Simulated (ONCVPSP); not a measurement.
## Pseudopotential generation for Ce (Z = 58): ONCV, LDA (Perdew-Wang 92), scalar-relativistic.

The input file (ONCVPSP 4.0.1):

```
# ATOM AND REFERENCE CONFIGURATION
# atsym  z   nc   nv     iexc    psfile
  Ce 58.00    9    5  -001012      upf
#
#   n    l    f
    1    0    2.00
    2    0    2.00
    2    1    6.00
    3    0    2.00
    3    1    6.00
    3    2   10.00
    4    0    2.00
    4    1    6.00
    4    2   10.00
    4    3    1.00
    5    0    2.00
    5    1    6.00
    5    2    1.50
    6    0    1.50
#
# PSEUDOPOTENTIAL AND OPTIMIZATION
# lmax
    3
#
#   l,   rc,      ep,       ncon, nbas, qcut
    0    2.50    0.00    3    6    5.40
    1    1.80    0.00    4    8    3.70
    2    4.00    0.00    4    9    4.50
    3    1.05    0.00    4    8   14.20
#
# LOCAL POTENTIAL
# lloc, lpopt,  rc(5),   dvloc0
    4    5    0.85    1.00
#
# VANDERBILT-KLEINMAN-BYLANDER PROJECTORs
# l, nproj, debl
    0    2    1.20
    1    3    3.20
    2    1    1.10
    3    1    2.90
#
# MODEL CORE CHARGE
# icmod, fcfact, rcfact
    0    0.00    0.00
#
# LOG DERIVATIVE ANALYSIS
# epsh1, epsh2, depsh
   -3.00    5.00    0.02
#
# OUTPUT GRID
# rlmax, drl
    6.00    0.01
#
# TEST CONFIGURATIONS
# ncnf
    4
# nvcnf
#   n    l    f
    5
    4    3    1.00
    5    0    2.00
    5    1    6.00
    5    2    1.00
    6    0    2.00
#
    5
    4    3    1.00
    5    0    2.00
    5    1    6.00
    5    2    1.00
    6    0    1.00
#
    5
    4    3    1.00
    5    0    2.00
    5    1    6.00
    5    2    1.00
    6    0    0.00
#
    5
    4    3    2.00
    5    0    2.00
    5    1    6.00
    5    2    0.00
    6    0    1.00
#
```

Command:

```bash
oncvpsp.x < Ce.dat > Ce.out
```

Output (shortened: citation, most of the input echo, consistency checks and plot data are left out):

```
ONCVPSP  (Optimized Norm-Conservinng Vanderbilt PSeudopotential)
scalar-relativistic version 4.0.1

#   n    l    f        energy (Ha)
    1    0    2.00    -1.4783906E+03
    2    0    2.00    -2.3672467E+02
    2    1    6.00    -2.1211259E+02
    3    0    2.00    -5.0933087E+01
    3    1    6.00    -4.3104922E+01
    3    2   10.00    -3.1955585E+01
    4    0    2.00    -1.0266853E+01
    4    1    6.00    -7.7092436E+00
    4    2   10.00    -4.0272659E+00
    4    3    1.00    -1.7587238E-01
    5    0    2.00    -1.4665630E+00
    5    1    6.00    -8.2817836E-01
    5    2    1.50    -9.8634783E-02
    6    0    1.50    -1.3281318E-01

Reference configufation results
  iterations    28
  all-electron total energy (Ha)   -8.85387170D+03

Begin loop to  construct optimized pseudo wave functions
and semi-local pseudopoentials for all angular momenta

Calculating optimized projector #   1

 for l=   0

    Fraction of norm inside rc  0.959257
    Optimizing pswf for qcut=   5.40 a_B^-1,  ecut=  14.57 Ha
    Residual kinetic energy error=  6.55D-07 Ha

    Energy error per electron        Cutoff
         Ha          eV             Ha
         0.01000     0.27211        6.73
         0.00100     0.02721        9.29
         0.00010     0.00272       11.20
         0.00001     0.00027       12.91

Calculating optimized projector #   2

 for l=   0

    Fraction of norm inside rc  0.073955
    Optimizing pswf for qcut=   5.40 a_B^-1,  ecut=  14.57 Ha
    Residual kinetic energy error=  2.26D-07 Ha

    Energy error per electron        Cutoff
         Ha          eV             Ha
         0.01000     0.27211        4.52
         0.00100     0.02721        8.19
         0.00010     0.00272       10.48
         0.00001     0.00027       12.26

   Wellstate for l =  1  n =  7
     eigenvalue =   2.3718
     asymptotic potential =   2.8718
     half-point radius =  3.4313

   Wellstate for l =  1  n =  8
     eigenvalue =   5.5718
     asymptotic potential =   6.0718
     half-point radius =  3.1814

Calculating optimized projector #   1

 for l=   1

    Fraction of norm inside rc  0.569972
    Optimizing pswf for qcut=   3.69 a_B^-1,  ecut=   6.82 Ha
    Residual kinetic energy error=  1.00D-02 Ha

    Energy error per electron        Cutoff
         Ha          eV             Ha
         0.01000     0.27211        6.60
         0.00100     0.02721       50.46
         0.00010     0.00272       63.18
         0.00001     0.00027       82.79

Calculating optimized projector #   2

 for l=   1

    Fraction of norm inside rc  0.093132
    Optimizing pswf for qcut=   3.69 a_B^-1,  ecut=   6.82 Ha
    Residual kinetic energy error=  2.45D-02 Ha

    Energy error per electron        Cutoff
         Ha          eV             Ha
         0.01000     0.27211        9.54
         0.00100     0.02721       23.63
         0.00010     0.00272       59.77
         0.00001     0.00027       71.12

Calculating optimized projector #   3

 for l=   1

    Fraction of norm inside rc  0.096295
    Optimizing pswf for qcut=   3.69 a_B^-1,  ecut=   6.82 Ha
    Residual kinetic energy error=  2.02D-01 Ha

    Energy error per electron        Cutoff
         Ha          eV             Ha
         0.01000     0.27211       14.87
         0.00100     0.02721       48.24
         0.00010     0.00272      101.20
         0.00001     0.00027      113.14

Calculating optimized projector #   1

 for l=   2

    Fraction of norm inside rc  0.794833
    Optimizing pswf for qcut=   4.50 a_B^-1,  ecut=  10.13 Ha
    Residual kinetic energy error=  1.69D-09 Ha

    Energy error per electron        Cutoff
         Ha          eV             Ha
         0.01000     0.27211        3.88
         0.00100     0.02721        5.32
         0.00010     0.00272        6.53
         0.00001     0.00027        7.55

Calculating optimized projector #   1

 for l=   3

    Fraction of norm inside rc  0.570987
    Optimizing pswf for qcut=  14.20 a_B^-1,  ecut= 100.86 Ha
    Residual kinetic energy error=  2.36D-04 Ha

    Energy error per electron        Cutoff
         Ha          eV             Ha
         0.01000     0.27211       81.43
         0.00100     0.02721       93.41
         0.00010     0.00272      154.52
         0.00001     0.00027      255.61

Construct Vanderbilt / Kleinmman-Bylander projectors

B matrix Hermiticity error, ll=   0
   1   2    9.1090E-05

  Orthonormal projector coefficients  1.5809E+01  8.2595E-01

B matrix Hermiticity error, ll=   1
   1   2   -3.4537E-04
   1   3    5.5804E-04
   2   3    2.3560E-04

  Orthonormal projector coefficients  2.0519E+01  5.9086E+00  1.8964E+00

Pseudoatom total energy  -38.736002

Diagnostic tests using Vanderbilt-Kleinman-Bylander pseudopotentials
  1 or more projectors used as specified by nproj input data

   l    rcore       rmatch      e in        delta e   norm test  slope test

   0   2.5066602   2.5827678  -1.4665630  -0.0000006   1.0001051   1.0000983
   0   2.5066602   2.5827678  -0.1328132   0.0000020   1.0000294   1.0000108

   1   1.8038754   1.8586449  -0.8281784  -0.0000055   1.0000904   1.0001098
   1   1.8038754   1.8586449   2.3718216   0.0000295   1.0003467   1.0003467
   1   1.8038754   1.8586449   5.5718217   0.0002127   1.0003709   1.0003709

   2   4.0210173   4.1431041  -0.0986348  -0.0000001   0.9999995   1.0000015

   3   1.0529028   1.0848712  -0.1758724   0.0000762   1.0000288   0.9999334

 Testing for bound ghosts
   n   l    E NL Schr. Eq   E Basis Diag.   E Cutoff

       0                      -13.307132     20.53  WARNING - GHOST(-)
   1   0       -1.466564       -1.466517     20.53
   2   0       -0.132811       -0.115129     20.53

   2   1       -0.828184       -0.827751    121.25

       2                       -0.159598     21.33  WARNING - GHOST(-)
   3   2       -0.098635       -0.098544     21.33

   4   3       -0.175796       -0.156260    266.60

 Testing for highly-localized positive-energy ghosts
       l    <radius>/rc     E Basis Diag.   E Cutoff

       1        0.230701        3.544505    121.25  WARNING - GHOST(+)

Test configuration 0

   n   l     f        eae           eps        diff
   1   0  2.0000-1478.39061449
   2   0  2.0000 -236.72467026
   2   1  6.0000 -212.11258945
   3   0  2.0000  -50.93308683
   3   1  6.0000  -43.10492244
   3   2 10.0000  -31.95558457
   4   0  2.0000  -10.26685350
   4   1  6.0000   -7.70924360
   4   2 10.0000   -4.02726586
   4   3  1.0000   -0.17587238   -0.17579623    7.62D-05
   5   0  2.0000   -1.46656300   -1.46656359   -5.93D-07
   5   1  6.0000   -0.82817836   -0.82818381   -5.46D-06
   5   2  1.5000   -0.09863478   -0.09863487   -8.56D-08
   6   0  1.5000   -0.13281318   -0.13281120    1.98D-06

    Total energies and differences
      AE_ref= -8.85387170D+03  AE_tst= -8.85387170D+03  dif=  0.00D+00
      PS_ref= -3.87360024D+01  PS_tst= -3.87360024D+01  dif=  0.00D+00
      PSP excitation error=  0.00D+00

Test configuration 1

   n   l     f        eae           eps        diff
   1   0  2.0000-1478.42092965
   2   0  2.0000 -236.75651738
   2   1  6.0000 -212.14435641
   3   0  2.0000  -50.96436768
   3   1  6.0000  -43.13620686
   3   2 10.0000  -31.98703324
   4   0  2.0000  -10.29797145
   4   1  6.0000   -7.74039210
   4   2 10.0000   -4.05852269
   4   3  1.0000   -0.20629461   -0.20465255    1.64D-03
   5   0  2.0000   -1.49677099   -1.49618328    5.88D-04
   5   1  6.0000   -0.85635994   -0.85617011    1.90D-04
   5   2  1.0000   -0.11686075   -0.11680713    5.36D-05
   6   0  2.0000   -0.14262584   -0.14265167   -2.58D-05

    Total energies and differences
      AE_ref= -8.85387170D+03  AE_tst= -8.85388671D+03  dif= -1.50D-02
      PS_ref= -3.87360024D+01  PS_tst= -3.87510531D+01  dif= -1.51D-02
      PSP excitation error=  4.58D-05

Test configuration 2

psatom: WARNING lschvkbb convergence error n,l,iter=   3   2  27
ea(ii),et,emin,emax -1.965831E-01 -2.012712E-01 -2.012712E-01 -2.012712E-01
run_config: WARNING for fully non-local PS atom, stg. 1
 WARNING no output for configuration 3

Test configuration 3

psatom: WARNING lschvkbb convergence error n,l,iter=   3   2  17
ea(ii),et,emin,emax -2.053318E-01 -2.140885E-01 -2.140885E-01 -2.140885E-01
run_config: WARNING for fully non-local PS atom, stg. 1
 WARNING no output for configuration 4

Test configuration 4

psatom: WARNING lschvkbb convergence error n,l,iter=   4   3  11
ea(ii),et,emin,emax -1.674428E-01 -1.506985E-01 -1.506985E-01 -1.506985E-01
run_config: WARNING for fully non-local PS atom, stg. 1
 WARNING no output for configuration 5
```

Note: ghosts flagged at negative energy: s at -362.1 eV, d at -4.3 eV; GHOST(+) flagged for p at 96.5 eV. A true bound ghost makes a file unfit for plane-wave use.

The run took about 4 s on one core of a shared server CPU.
